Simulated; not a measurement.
silylmethoxysilane (CH8OSi2), SMILES [SiH3]CO[SiH3].

The structure is a stationary point at B3LYP-D3(BJ)/def2-SVP. Other conformers were not sampled.

Two levels are set side by side: PBE/def2-SVPD and CAM-B3LYP/def2-SVPD. Energy differences of separate SCF runs at the same geometry; the states with an electron removed or added have multiplicity 2 and 2. Differences are taken from unrounded values.

| quantity | CAM-B3LYP | PBE | PBE minus CAM-B3LYP |
|---|---|---|---|
| vertical ionisation energy (eV) | 9.84 | 9.33 | -0.51 |
| vertical singlet–triplet gap (eV) | 6.40 | 5.52 | -0.88 |
